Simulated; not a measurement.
The astatine ion At3+, 82 electrons, occupied as [Hg] 6p2. Method: Dirac Kohn-Sham, OLYP, spin-unpolarised, spherical densities, point nucleus; open shells are shared between the two j in proportion to 2j + 1; computed with a radial shooting solver on a logarithmic mesh with Libxc functionals.

Normalised radial functions P(r) = r R(r) (large component), r in bohr:

r	5p1/2	5d3/2
0.0006895	0.0109	0.0000
0.000927	0.0143	0.0000
0.001256	0.0192	0.0001
0.001689	0.0259	0.0001
0.002271	0.0354	0.0002
0.003078	0.0492	0.0005
0.004138	0.0686	0.0010
0.005608	0.0967	0.0020
0.00754	0.1347	0.0041
0.01022	0.1864	0.0086
0.01374	0.2478	0.0173
0.01847	0.3116	0.0343
0.02503	0.3576	0.0666
0.03366	0.3447	0.1207
0.04562	0.2222	0.2051
0.06133	-0.0262	0.3069
0.08312	-0.3428	0.3890
0.1117	-0.5071	0.3647
0.1502	-0.2934	0.1535
0.2036	0.2931	-0.2333
0.2738	0.7239	-0.5455
0.371	0.4196	-0.4659
0.4988	-0.4966	0.0774
0.676	-1.2335	0.7639
0.9089	-1.1900	1.0923
1.222	-0.6666	0.9387
1.656	-0.2147	0.5354
2.227	-0.0395	0.2080
3.018	-0.0032	0.0477
4.057	-0.0001	0.0062
5.499	0.0000	0.0003
7.393	0.0000	0.0000

5p1/2: eigenvalue -169.51 eV, 3 radial nodes at r = 0.0597, 0.177, 0.430 bohr, <r> = 0.833 bohr, 90 % of the charge inside 1.19 bohr. 5d3/2: eigenvalue -72.268 eV, 2 radial nodes at r = 0.171, 0.482 bohr, <r> = 1.09 bohr, 90 % of the charge inside 1.61 bohr.

Time and hardware: the run behind this needed 0.18 s of wall time on one thread (processor not recorded).
